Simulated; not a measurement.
Exchange energies: the exact (Fock) value of the Kohn-Sham orbitals and density-functional approximations, as 100 (|E| - |E exact|)/|E exact|, negative where the magnitude is too small. Species: Cs [Xe] 6s1; Og [Rn] 5f14 6d10 7s2 7p6. Method: non-relativistic Kohn-Sham, LDA (Slater exchange, Perdew-Wang correlation), spin-polarised, spherical densities, point nucleus; computed with a radial shooting solver on a logarithmic mesh with Libxc functionals. Every spin shell is full or empty, so the densities are truly spherical. Functionals are evaluated on that one density, not self-consistently.

functional             Cs        Og
exact (hartree)  -183.954  -645.651
LDA                 -4.68     -3.22
PBEsol              -2.20     -1.57
revPBE              -0.30     -0.30
PW91                -0.01     0.00
OPTX                +1.31     +2.29
G96                 +0.36     +0.45
EV93                -0.38     -0.63
APBE                +0.29     +0.14
SCAN                +0.14     -0.09

Time and hardware: of two timed runs behind this, the shorter took 0.37 s of wall time and the longer 0.54 s, on one thread (processor not recorded).
